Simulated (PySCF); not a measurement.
PySCF input for Si(F)3(SeH) (F3HSeSi), SMILES [SeH][Si](F)(F)F, PBE/def2-TZVP. Coordinates come from a B3LYP-D3(BJ)/def2-SVP optimisation. The structure was generated by enumeration, and PubChem lists no compound with its InChIKey, so it may never have been made. The values are those of a single conformer.

```python
import numpy as np
from pyscf import gto, scf, dft, lo
from pyscf.data import radii
from pyscf.prop.polarizability import rks as pol

mol = gto.M(
    atom='''
    F    -0.73374899   -1.45328038   -1.27985902
    Si    0.00394949   -0.82680091    0.00000000
    F    -0.73374905   -1.45328037    1.27985899
    F     1.52607430   -1.32918353    0.00000003
    Se    0.02554495    1.41860716   -0.00000000
    H    -1.45100752    1.46426796   -0.00000003
    ''',
    basis='def2-TZVP',
    charge=0,
    spin=0,
    symmetry=True,
    max_memory=1600,
    verbose=4,
)
mf = dft.RKS(mol, xc='pbe').density_fit(auxbasis='def2-universal-jkfit')
mf.grids.level = 3
mf.conv_tol = 1e-10
mf.max_cycle = 100
mf.kernel()
mf.analyze()

# [left out here: the lines that compute and print the populations, bond orders and multipoles]
```

Log of the run:

```
PySCF version 2.14.0

[INPUT] verbose = 4
[INPUT] num. atoms = 6
[INPUT] num. electrons = 76
[INPUT] charge = 0
[INPUT] spin (= nelec alpha-beta = 2S) = 0
[INPUT] symmetry True subgroup None
[INPUT] Mole.unit = angstrom
[INPUT] Symbol           X                Y                Z      unit          X                Y                Z       unit  Magmom
[INPUT]  1 F     -0.733748990000  -1.453280380000  -1.279859020000 AA   -1.386584635276  -2.746301900404  -2.418583025854 Bohr   0.0
[INPUT]  2 Si     0.003949490000  -0.826800910000   0.000000000000 AA    0.007463454432  -1.562427279441   0.000000000000 Bohr   0.0
[INPUT]  3 F     -0.733749050000  -1.453280370000   1.279858990000 AA   -1.386584748660  -2.746301881507   2.418582969162 Bohr   0.0
[INPUT]  4 F      1.526074300000  -1.329183530000   0.000000030000 AA    2.883862472737  -2.511792840983   0.000000056692 Bohr   0.0
[INPUT]  5 Se     0.025544950000   1.418607160000   0.000000000000 AA    0.048272959366   2.680779010747   0.000000000000 Bohr   0.0
[INPUT]  6 H     -1.451007520000   1.464267960000  -0.000000030000 AA   -2.742006817484   2.767065417376  -0.000000056692 Bohr   0.0

nuclear repulsion = 457.432731838784
point group symmetry = Cs
symmetry origin: [-4.97296327e-10  3.48107449e-09 -7.45944543e-10]
symmetry axis x: [ 1.00000000e+00  5.16182640e-10 -1.13657455e-08]
symmetry axis y: [ 5.16182629e-10 -1.00000000e+00 -1.00186948e-09]
symmetry axis z: [ 1.13657455e-08 -1.00186943e-09  1.00000000e+00]
num. orbitals of irrep A' = 114
num. orbitals of irrep A" = 70
number of shells = 66
number of NR pGTOs = 312
number of NR cGTOs = 184
basis = def2-TZVP
ecp = {}


[settings echo left out]
init E= -2990.29416034903
HOMO (A") = -0.27150503729257  LUMO (A') = -0.0598741762637853  gap/eV = 5.75877
cycle= 1 E= -2990.62890495932  delta_E= -0.335  |g|=    1  |ddm|= 2.41
HOMO (A") = -0.242448119642114  LUMO (A') = -0.0682711355572434  gap/eV = 4.73960
[...]
MO #118 (A" #42), energy= 2.4372164325124 occ= 0
MO #119 (A" #43), energy= 2.44076283045649 occ= 0
MO #120 (A' #77), energy= 2.45881610771534 occ= 0
MO #121 (A" #44), energy= 2.52231234850865 occ= 0
MO #122 (A' #78), energy= 2.52733295142177 occ= 0
MO #123 (A' #79), energy= 2.70363171805182 occ= 0
MO #124 (A" #45), energy= 3.11773755332613 occ= 0
MO #125 (A' #80), energy= 3.12809526669633 occ= 0
MO #126 (A" #46), energy= 3.18020417237259 occ= 0
MO #127 (A' #81), energy= 3.19834370904437 occ= 0
MO #128 (A" #47), energy= 3.20003025123775 occ= 0
MO #129 (A' #82), energy= 3.22422144540005 occ= 0
MO #130 (A" #48), energy= 3.33302664762753 occ= 0
MO #131 (A' #83), energy= 3.38004477249308 occ= 0
MO #132 (A' #84), energy= 3.4191602915781 occ= 0
MO #133 (A" #49), energy= 3.43277396569651 occ= 0
MO #134 (A' #85), energy= 3.45378821552471 occ= 0
MO #135 (A" #50), energy= 3.60550610017646 occ= 0
MO #136 (A' #86), energy= 3.60928859579513 occ= 0
MO #137 (A' #87), energy= 3.69766139558003 occ= 0
MO #138 (A' #88), energy= 3.84430415010293 occ= 0
MO #139 (A" #51), energy= 3.9324662697872 occ= 0
MO #140 (A' #89), energy= 3.93562978499398 occ= 0
MO #141 (A' #90), energy= 6.03275238781913 occ= 0
MO #142 (A" #52), energy= 6.05726193810599 occ= 0
MO #143 (A' #91), energy= 6.07340460403565 occ= 0
MO #144 (A' #92), energy= 6.46637368426134 occ= 0
MO #145 (A" #53), energy= 6.66165725977909 occ= 0
MO #146 (A' #93), energy= 6.67788924346956 occ= 0
MO #147 (A" #54), energy= 6.67889256709778 occ= 0
MO #148 (A" #55), energy= 6.69435692444982 occ= 0
MO #149 (A' #94), energy= 6.69516796577625 occ= 0
MO #150 (A" #56), energy= 6.69735746131836 occ= 0
MO #151 (A' #95), energy= 6.6981693932726 occ= 0
MO #152 (A" #57), energy= 6.69843235328256 occ= 0
MO #153 (A' #96), energy= 6.70404070629815 occ= 0
MO #154 (A" #58), energy= 6.71956125900517 occ= 0
MO #155 (A' #97), energy= 6.72233528167762 occ= 0
MO #156 (A' #98), energy= 6.73156063223608 occ= 0
MO #157 (A" #59), energy= 6.75393792101687 occ= 0
MO #158 (A' #99), energy= 6.75401530833615 occ= 0
MO #159 (A" #60), energy= 6.75805467916656 occ= 0
MO #160 (A' #100), energy= 6.77664111819203 occ= 0
MO #161 (A" #61), energy= 6.77940001161657 occ= 0
MO #162 (A' #101), energy= 6.78938489878772 occ= 0
MO #163 (A' #102), energy= 6.90206774189772 occ= 0
MO #164 (A" #62), energy= 7.08500908872892 occ= 0
MO #165 (A' #103), energy= 7.11123557696077 occ= 0
MO #166 (A" #63), energy= 8.07111854996352 occ= 0
MO #167 (A' #104), energy= 8.08851644888119 occ= 0
MO #168 (A" #64), energy= 8.08881008869559 occ= 0
MO #169 (A" #65), energy= 8.15024737314097 occ= 0
MO #170 (A' #105), energy= 8.15605876170238 occ= 0
MO #171 (A' #106), energy= 8.2051930564058 occ= 0
MO #172 (A' #107), energy= 8.37790886091079 occ= 0
MO #173 (A" #66), energy= 8.38839452511089 occ= 0
MO #174 (A' #108), energy= 8.40207137042001 occ= 0
MO #175 (A" #67), energy= 8.42641645222167 occ= 0
MO #176 (A' #109), energy= 8.4294839368863 occ= 0
MO #177 (A" #68), energy= 8.46481055455441 occ= 0
MO #178 (A' #110), energy= 8.49020241260302 occ= 0
MO #179 (A" #69), energy= 8.65970678891473 occ= 0
MO #180 (A' #111), energy= 8.66815667517228 occ= 0
MO #181 (A' #112), energy= 11.2457469979081 occ= 0
MO #182 (A' #113), energy= 56.3569933246115 occ= 0
MO #183 (A' #114), energy= 56.4330975889391 occ= 0
MO #184 (A" #70), energy= 56.4336797447596 occ= 0
 ** Mulliken pop on meta-lowdin orthogonal AOs  **
 ** Mulliken pop  **
pop of  0 F 1s            1.99995
pop of  0 F 2s            1.84679
pop of  0 F 3s            0.00282
pop of  0 F 4s            0.00049
pop of  0 F 5s            0.00008
pop of  0 F 2px           1.87970
pop of  0 F 2py           1.88861
pop of  0 F 2pz           1.82463
pop of  0 F 3px           0.00122
pop of  0 F 3py           0.00220
pop of  0 F 3pz           0.00070
pop of  0 F 4px           0.00042
pop of  0 F 4py           0.00031
pop of  0 F 4pz           0.00095
pop of  0 F 3dxy          0.00100
pop of  0 F 3dyz          0.00235
pop of  0 F 3dz^2         0.00254
pop of  0 F 3dxz          0.00274
pop of  0 F 3dx2-y2       0.00084
pop of  0 F 4dxy          0.00018
pop of  0 F 4dyz          0.00044
pop of  0 F 4dz^2         0.00046
pop of  0 F 4dxz          0.00051
pop of  0 F 4dx2-y2       0.00016
pop of  0 F 4f-3          0.00001
pop of  0 F 4f-2          0.00007
pop of  0 F 4f-1          0.00007
pop of  0 F 4f+0          0.00005
pop of  0 F 4f+1          0.00008
pop of  0 F 4f+2          0.00005
pop of  0 F 4f+3          0.00001
pop of  1 Si 1s           1.99998
pop of  1 Si 2s           1.99958
pop of  1 Si 3s           0.79480
pop of  1 Si 4s           0.01291
pop of  1 Si 5s           0.00079
pop of  1 Si 2px          1.99981
pop of  1 Si 2py          1.99982
pop of  1 Si 2pz          1.99982
pop of  1 Si 3px          0.44071
pop of  1 Si 3py          0.62664
pop of  1 Si 3pz          0.48395
pop of  1 Si 4px          0.01503
pop of  1 Si 4py          0.01815
pop of  1 Si 4pz          0.01448
pop of  1 Si 5px          0.00298
pop of  1 Si 5py          0.00093
pop of  1 Si 5pz          0.00295
pop of  1 Si 6px          0.00028
pop of  1 Si 6py          0.00009
pop of  1 Si 6pz          0.00027
pop of  1 Si 3dxy         0.01272
pop of  1 Si 3dyz         0.01729
pop of  1 Si 3dz^2        0.01704
pop of  1 Si 3dxz         0.01577
pop of  1 Si 3dx2-y2      0.01919
pop of  1 Si 4dxy         0.00400
pop of  1 Si 4dyz         0.00422
pop of  1 Si 4dz^2        0.00492
pop of  1 Si 4dxz         0.00524
pop of  1 Si 4dx2-y2      0.00525
pop of  1 Si 4f-3         0.00115
pop of  1 Si 4f-2         0.00036
pop of  1 Si 4f-1         0.00089
pop of  1 Si 4f+0         0.00227
pop of  1 Si 4f+1         0.00074
pop of  1 Si 4f+2         0.00220
pop of  1 Si 4f+3         0.00110
pop of  2 F 1s            1.99995
pop of  2 F 2s            1.84679
pop of  2 F 3s            0.00282
pop of  2 F 4s            0.00049
pop of  2 F 5s            0.00008
pop of  2 F 2px           1.87970
pop of  2 F 2py           1.88861
pop of  2 F 2pz           1.82463
pop of  2 F 3px           0.00122
pop of  2 F 3py           0.00220
pop of  2 F 3pz           0.00070
pop of  2 F 4px           0.00042
pop of  2 F 4py           0.00031
pop of  2 F 4pz           0.00095
pop of  2 F 3dxy          0.00100
pop of  2 F 3dyz          0.00235
pop of  2 F 3dz^2         0.00254
pop of  2 F 3dxz          0.00274
pop of  2 F 3dx2-y2       0.00084
pop of  2 F 4dxy          0.00018
pop of  2 F 4dyz          0.00044
pop of  2 F 4dz^2         0.00046
pop of  2 F 4dxz          0.00051
pop of  2 F 4dx2-y2       0.00016
pop of  2 F 4f-3          0.00001
pop of  2 F 4f-2          0.00007
pop of  2 F 4f-1          0.00007
pop of  2 F 4f+0          0.00005
pop of  2 F 4f+1          0.00008
pop of  2 F 4f+2          0.00005
pop of  2 F 4f+3          0.00001
pop of  3 F 1s            1.99995
pop of  3 F 2s            1.84422
pop of  3 F 3s            0.00241
pop of  3 F 4s            0.00049
pop of  3 F 5s            0.00007
pop of  3 F 2px           1.78715
pop of  3 F 2py           1.89776
pop of  3 F 2pz           1.91023
pop of  3 F 3px           0.00041
pop of  3 F 3py           0.00239
pop of  3 F 3pz           0.00144
pop of  3 F 4px           0.00120
pop of  3 F 4py           0.00022
pop of  3 F 4pz           0.00016
pop of  3 F 3dxy          0.00273
pop of  3 F 3dyz          0.00027
pop of  3 F 3dz^2         0.00131
pop of  3 F 3dxz          0.00198
pop of  3 F 3dx2-y2       0.00323
pop of  3 F 4dxy          0.00049
pop of  3 F 4dyz          0.00005
pop of  3 F 4dz^2         0.00026
pop of  3 F 4dxz          0.00035
pop of  3 F 4dx2-y2       0.00059
pop of  3 F 4f-3          0.00010
pop of  3 F 4f-2          0.00002
pop of  3 F 4f-1          0.00001
pop of  3 F 4f+0          0.00003
pop of  3 F 4f+1          0.00007
pop of  3 F 4f+2          0.00003
pop of  3 F 4f+3          0.00009
pop of  4 Se 1s           1.99997
pop of  4 Se 2s           1.99959
pop of  4 Se 3s           1.99861
pop of  4 Se 4s           1.76435
pop of  4 Se 5s           0.00219
pop of  4 Se 6s           0.00167
pop of  4 Se 2px          1.99998
pop of  4 Se 2py          1.99998
pop of  4 Se 2pz          1.99998
pop of  4 Se 3px          1.99974
pop of  4 Se 3py          1.99974
pop of  4 Se 3pz          1.99980
pop of  4 Se 4px          1.17015
pop of  4 Se 4py          1.31800
pop of  4 Se 4pz          1.88190
pop of  4 Se 5px          0.01030
pop of  4 Se 5py          0.00684
pop of  4 Se 5pz          0.00078
pop of  4 Se 6px          0.00044
pop of  4 Se 6py          0.00074
pop of  4 Se 6pz          0.00035
pop of  4 Se 3dxy         1.99973
pop of  4 Se 3dyz         1.99979
pop of  4 Se 3dz^2        1.99978
pop of  4 Se 3dxz         1.99979
pop of  4 Se 3dx2-y2      1.99967
pop of  4 Se 4dxy         0.00407
pop of  4 Se 4dyz         0.00462
pop of  4 Se 4dz^2        0.00673
pop of  4 Se 4dxz         0.00174
pop of  4 Se 4dx2-y2      0.01109
pop of  4 Se 5dxy         0.00080
pop of  4 Se 5dyz         0.00064
pop of  4 Se 5dz^2        0.00034
pop of  4 Se 5dxz         0.00022
pop of  4 Se 5dx2-y2      0.00041
pop of  4 Se 6dxy         0.00003
pop of  4 Se 6dyz         0.00004
pop of  4 Se 6dz^2        0.00008
pop of  4 Se 6dxz         0.00002
pop of  4 Se 6dx2-y2      0.00013
pop of  4 Se 4f-3         0.00056
pop of  4 Se 4f-2         0.00006
pop of  4 Se 4f-1         0.00095
pop of  4 Se 4f+0         0.00079
pop of  4 Se 4f+1         0.00060
pop of  4 Se 4f+2         0.00013
pop of  4 Se 4f+3         0.00023
pop of  5 H 1s            0.89018
pop of  5 H 2s            0.00720
pop of  5 H 3s            0.00092
pop of  5 H 2px           0.00346
pop of  5 H 2py           0.00038
pop of  5 H 2pz           0.00084
 [note: PySCF takes these on meta-Lowdin orbitals]
 ** Mulliken atomic charges  **
charge of    0F =     -0.46042
charge of    1Si =      1.47167
charge of    2F =     -0.46042
charge of    3F =     -0.45971
charge of    4Se =     -0.18814
charge of    5H =      0.09702
Dipole moment(X, Y, Z, Debye): -0.62376,  1.59945, -0.00000
Mulliken charges [-0.2476  0.7805 -0.2476 -0.2469 -0.1829  0.1446] spin [0. 0. 0. 0. 0. 0.]
lowdin charges [ 0.0512 -0.3981  0.0512  0.0558  0.1667  0.0732] spin [0. 0. 0. 0. 0. 0.]
meta_lowdin charges [-0.4604  1.4717 -0.4604 -0.4597 -0.1881  0.097 ] spin [0. 0. 0. 0. 0. 0.]
IAO charges [-0.4969  1.6049 -0.4969 -0.4984 -0.1989  0.0862] spin [0. 0. 0. 0. 0. 0.]
bond order F1-Si2: Mayer 1.186, Wiberg (Lowdin) 1.757
bond order Si2-F3: Mayer 1.186, Wiberg (Lowdin) 1.757
bond order Si2-F4: Mayer 1.178, Wiberg (Lowdin) 1.760
bond order Si2-Se5: Mayer 1.220, Wiberg (Lowdin) 1.643
bond order Se5-H6: Mayer 0.933, Wiberg (Lowdin) 0.993
dipole / D [-0.6238  1.5994 -0.    ] traceless quadrupole (Buckingham) / D A [[ 2.4514 -2.2853  0.    ]
 [-2.2853  1.0192 -0.    ]
 [ 0.     -0.     -3.4706]]
ESP charges [-0.1766  0.4501 -0.1766 -0.1215 -0.1286  0.1532]
Isotropic polarizability 47.8789453476
Polarizability anisotropy 15.7364659194
```

The calculation finished and met its thresholds.

Cost: very roughly 70 core-seconds.
